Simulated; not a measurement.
A set of 12 reactions (hydrolysis), with CCSD(T)/CBS values in kJ/mol:

```
                                                                    reaction      ΔE
                                   `CCCCCCCCCCC` + H₂O → `CCCCCCCCCCO` + CH₄    42.2
`[O]=[Mo]([OH])([OH])([F])[F]` + H₂O → `[O]=[Mo]([OH])([OH])([OH])[F]` + H–F    20.4
                         `FC1([SiH2]Cl)BC1` + H₂O → `OC1(F)BC1` + `[SiH3]Cl`    68.2
                           `O[Si](F)(F)[SiH3]` + H₂O → `O[Si](O)(F)F` + SiH₄  -121.9
                                   `CCCCCCCCCCC` + H₂O → `CCCCCCCCO` + `CCC`    57.3
 `[O]=[Mo]([OH])([F])([F])[Cl]` + H₂O → `[O]=[Mo]([OH])([OH])([F])[F]` + HCl    18.6
                    `Cl[SiH2][SiH](Cl)Cl` + H₂O → `O[SiH2][SiH](Cl)Cl` + HCl    11.4
             `[OH][Zr]([F])([F])[SH]` + H₂O → `[OH][Zr]([OH])([F])[F]` + H₂S   -37.7
                 `[CH3][Al]([Cl])[BH]S` + H₂O → `[CH3][Al]([Cl])[BH]O` + H₂S   -22.0
                                 `BC(O)[SiH2]C` + H₂O → `C[SiH2]C(O)O` + BH₃    83.3
                        `[SiH3][SbH][SiH3]` + H₂O → `[OH][SbH][SiH3]` + SiH₄    56.6
                    `N[SiH2]C[Si](N)(F)F` + H₂O → `N[SiH2]CO` + `N[SiH](F)F`   142.1
```

Calculated with an electronic-structure code (gas phase, PBE0-D4/def2-TZVP geometries, no zero-point term in ΔE). CBS: MP2 limit from def2 TZ/QZ plus the TZ coupled-cluster correction, frozen cores. This one scheme is used for every species. Functionals use def2-TZVPP. B3LYP here is the variant with VWN-RPA as its local correlation; programs differ in this. Elements past krypton have def2 core potentials. For Mo, Sb, Zr outer-core shells are correlated without core-valence functions, which leaves a few kJ/mol of doubt a bond. One conformer a species, not always the lowest.

Give the mean, mean absolute and largest difference (level minus CCSD(T)/CBS, kJ/mol) for: PBE-D4, r2SCAN-D4, PBE0-D4, B3LYP-D4, ωB97M-V, B2PLYP, PBE, B3LYP, HF/def2-TZVPP, CCSD/def2-TZVPP, CCSD(T)/def2-TZVPP, HF/def2-QZVPP, HF/CBS(def2), MP2/CBS(def2). (Best estimate.)

The calculation gave: 
| level | mean | mean absolute | largest |
| --- | --- | --- | --- |
| PBE-D4 | 0.7 | 7.4 | 23.2 |
| r2SCAN-D4 | -2.9 | 5.3 | -11.3 |
| PBE0-D4 | 1.0 | 5.5 | 12.6 |
| B3LYP-D4 | -6.0 | 7.6 | -13.2 |
| ωB97M-V | -5.0 | 6.3 | -9.0 |
| B2PLYP | -8.1 | 9.2 | -14.8 |
| PBE | -2.9 | 9.4 | 20.3 |
| B3LYP | -11.8 | 13.6 | -25.5 |
| HF/def2-TZVPP | -18.7 | 20.0 | -34.7 |
| CCSD/def2-TZVPP | -6.4 | 6.5 | -11.1 |
| CCSD(T)/def2-TZVPP | -4.2 | 4.2 | -7.8 |
| HF/def2-QZVPP | -18.6 | 20.1 | -33.8 |
| HF/CBS(def2) | -18.6 | 20.2 | -33.6 |
| MP2/CBS(def2) | 5.0 | 6.2 | 13.4 |

The largest T1 diagnostic in the set is 0.024, for `[O]=[Mo]([OH])([OH])([OH])[F]` (customary mark 0.02).

CCSD(T)/CBS is a level of theory with its own doubt, and the functionals carry their triple-zeta basis error, so these figures describe this set and don't rank the functionals.

Wall-clock times of runs on species here (2 to 35 atoms): PBE-D4/def2-TZVPP single point (32 runs), 0.2 to 25 s each on 2 to 11 threads, plus one NVIDIA H100 GPU for 4 of the runs; r2SCAN-D4/def2-TZVPP single point (32 runs), 0.45 to 20 s each on 2 to 11 threads, plus one NVIDIA H100 GPU for 4 of the runs; MP2/def2-QZVPP single point (22 runs), 4.2 to 39 s each on 2 to 11 threads, plus one NVIDIA H100 GPU for 6 of the runs; CCSD(T)/def2-TZVPP single point (32 runs), 0.25 s to 7.9 min each on 2 to 11 threads, plus one NVIDIA H100 GPU for 8 of the runs. They ran on various AMD EPYC, Arm Neoverse and Intel Xeon processors (where recorded). Some hosts and some GPUs were shared, and the program was a development build.
